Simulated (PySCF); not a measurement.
Job file and geometry (Å, from PBE0-D3(BJ)/def2-TZVP) of an NMR shielding run on `O=[N+]([O-])c1ccco1`, C$_{4}$H$_{3}$NO$_{3}$, GIAO PBE0/pcSseg-2 NMR shielding, non-relativistic, gas phase (PySCF 2.14.0, density-fitted response routines); density fitting, a coarse starting grid and PySCF grid level 2 are the driver's defaults:

```
$ OMP_NUM_THREADS=1 python probes_run.py task.json out

{"job": {"kind": "nmr", "xc": "PBE0", "basis": "pcSseg-2"}, "charge": 0, "multiplicity": 1}
O      2.466859    -0.820061    -1.108409
N      1.992062     0.010892    -0.366194
O      2.600060     0.894383     0.206768
C      0.587828    -0.030901    -0.127749
C     -0.199958     0.767643     0.636478
C     -1.509936     0.248923     0.476707
C     -1.395722    -0.811672    -0.366784
O     -0.116418    -0.991047    -0.742751
H      0.131064     1.605961     1.225693
H     -2.418214     0.613450     0.928222
H     -2.106836    -1.509638    -0.776508
```

Q: What does the program print?

A: 
```
coarse grid: 10528 points
cycle   1  E = -433.9599594792  dE =  2.129e+00  |g| = 1.227e+00  |ddm| = 2.647e+00
cycle   2  E = -433.3504647978  dE =  6.095e-01  |g| = 2.305e+00  |ddm| = 2.149e+00
cycle   3  E = -434.2226049002  dE = -8.721e-01  |g| = 1.345e-01  |ddm| = 1.471e+00
cycle   4  E = -434.2231760702  dE = -5.712e-04  |g| = 1.232e-01  |ddm| = 1.779e-01
cycle   5  E = -434.2265409918  dE = -3.365e-03  |g| = 2.638e-02  |ddm| = 8.457e-02
cycle   6  E = -434.2266468552  dE = -1.059e-04  |g| = 1.461e-02  |ddm| = 2.306e-02
cycle   7  E = -434.2266831499  dE = -3.629e-05  |g| = 4.692e-03  |ddm| = 1.073e-02
cycle   8  E = -434.2266872228  dE = -4.073e-06  |g| = 1.356e-03  |ddm| = 3.372e-03
final grid: 105568 points
cycle   9  E = -434.2218517488  dE = -5.630e-05  |g| = 1.525e-02  |ddm| = 4.505e-02
cycle  10  E = -434.2217516644  dE =  1.001e-04  |g| = 2.776e-02  |ddm| = 2.330e-02
cycle  11  E = -434.2218931271  dE = -1.415e-04  |g| = 2.798e-03  |ddm| = 1.589e-02
cycle  12  E = -434.2218946165  dE = -1.489e-06  |g| = 8.910e-04  |ddm| = 2.161e-03
cycle  13  E = -434.2218947368  dE = -1.203e-07  |g| = 3.488e-04  |ddm| = 6.716e-04
cycle  14  E = -434.2218947619  dE = -2.508e-08  |g| = 8.598e-05  |ddm| = 2.674e-04
cycle  15  E = -434.2218947632  dE = -1.325e-09  |g| = 2.835e-05  |ddm| = 7.145e-05
cycle  16  E = -434.2218947634  dE = -1.532e-10  |g| = 8.930e-06  |ddm| = 2.210e-05
converged SCF energy = -434.2218947634

GIAO shielding tensors (ppm)
atom      isotropic    diamagn.    paramagn.     s11        s22        s33       span
  0 O     -293.114     393.940    -687.054   -643.688   -418.911    183.258    826.947
  1 N     -122.686     306.697    -429.383   -275.857   -141.609     49.408    325.264
  2 O     -273.434     395.215    -668.650   -573.393   -407.836    160.926    734.319
  3 C       22.017     258.199    -236.182    -36.205     31.922     70.334    106.540
  4 C       64.963     256.074    -191.111     -5.248     32.360    167.777    173.025
  5 C       64.649     255.764    -191.115    -21.275     56.414    158.809    180.084
  6 C       32.529     254.522    -221.993    -54.188     46.207    105.569    159.757
  7 O       28.473     389.315    -360.842   -122.691    -26.563    234.673    357.364
  8 H       23.961      31.390      -7.429     21.571     24.551     25.762      4.191
  9 H       24.737      30.414      -5.677     22.734     25.290     26.186      3.451
 10 H       23.976      30.332      -6.356     20.904     25.053     25.972      5.067
```

Q: Turn these shieldings into chemical shifts. Chemical shifts δ = σref − σ; ¹⁷O (σref 329.54) vs H2O; NH3 for ¹⁵N (σref 263.78); ¹³C (σref 186.03) and ¹H (σref 31.52) against TMS, all at this level.

A: Averaging equivalent atoms: O 0/2: 612.8; O 7: 301.1; N 1: 386.5; C 3: 164.0; C 6: 153.5; C 5: 121.4; C 4: 121.1; H 8: 7.56; H 10: 7.55; H 9: 6.79 ppm. Unscaled 17O shifts of doubly bonded oxygen tend to come out too high, by tens of ppm or more. Experimental scales use liquid or dissolved standards, which lie at an offset from isolated NH3 (liquid NH3: subtract about 20 ppm) and H2O (liquid H2O: subtract about 36 ppm). Unscaled 15N shifts of sp2 nitrogen come out 20 to 40 ppm too high even then.

Size and cost of the density-fitted run: 330 basis functions, 50 s wall time on 1 thread of an Arm Neoverse V1, shared host; peak memory 1.4 GiB.
